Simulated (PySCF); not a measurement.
## Levels of Ac²⁺ from EOM-EA-GCCSD

Reference: closed-shell Ac³⁺, [Rn]; one electron is added. Calculated with PySCF 2.14, two-component X2C-1e with screened spin-orbit coupling, dyall-v2z with one added diffuse shell each of s, p, d, f type (27s24p18d11f, 266 functions); frozen [Xe] 4f14; the 212 highest virtual spinors dropped; of the others 104 kept and the rest restored at second order. No Breit or QED terms. Binding energies in eV.

```json
{"level": "7s1/2", "Koopmans": "16.557", "second order": "17.390", "EOM-CCSD": "17.285"}
{"level": "6d3/2", "Koopmans": "16.227", "second order": "16.679", "EOM-CCSD": "16.665"}
{"level": "6d5/2", "Koopmans": "15.913", "second order": "16.276", "EOM-CCSD": "16.265"}
{"level": "7p1/2", "Koopmans": "13.157", "second order": "13.698", "EOM-CCSD": "13.652"}
{"level": "7p3/2", "Koopmans": "12.251", "second order": "12.678", "EOM-CCSD": "12.639"}
{"level": "8s1/2", "Koopmans": "8.616", "second order": "8.852", "EOM-CCSD": "8.817"}
{"level": "7d3/2", "Koopmans": "8.113", "second order": "8.235", "EOM-CCSD": "8.233"}
{"level": "7d5/2", "Koopmans": "7.986", "second order": "8.094", "EOM-CCSD": "8.093"}
```

Electric-dipole lines between these computed levels:

| lower | upper | ΔE (eV) | vacuum wavelength (nm) |
| --- | --- | --- | --- |
| 7s1/2 | 7p1/2 | 3.633 | 341.2 |
| 7s1/2 | 7p3/2 | 4.646 | 266.8 |
| 6d3/2 | 7p1/2 | 3.013 | 411.4 |
| 6d3/2 | 7p3/2 | 4.026 | 307.9 |
| 6d5/2 | 7p3/2 | 3.626 | 341.9 |
| 7p1/2 | 8s1/2 | 4.835 | 256.4 |
| 7p1/2 | 7d3/2 | 5.419 | 228.8 |
| 7p3/2 | 8s1/2 | 3.822 | 324.4 |
| 7p3/2 | 7d3/2 | 4.406 | 281.4 |
| 7p3/2 | 7d5/2 | 4.546 | 272.7 |

Quantum defects δ = n − Z_c √(13.6057 eV / E) with Z_c = 3: 7s1/2 4.338, 6d3/2 3.289, 6d5/2 3.256, 7p1/2 4.005, 7p3/2 3.887, 8s1/2 4.273, 7d3/2 3.143, 7d5/2 3.110.

For comparison, the ionisation energy of Ac²⁺ is 17.436 ± 0.006 eV (semi-empirical (NIST evaluation); NIST Atomic Spectra Database, ionization energies).

The highest levels are limited by the diffuse functions of the basis.

Timing: the PySCF run behind this took 73 s of wall time on 8 threads of AMD EPYC 7R43. The host was shared with other jobs, which can slow a run. Work shared with other runs, such as the integrals, isn't counted.
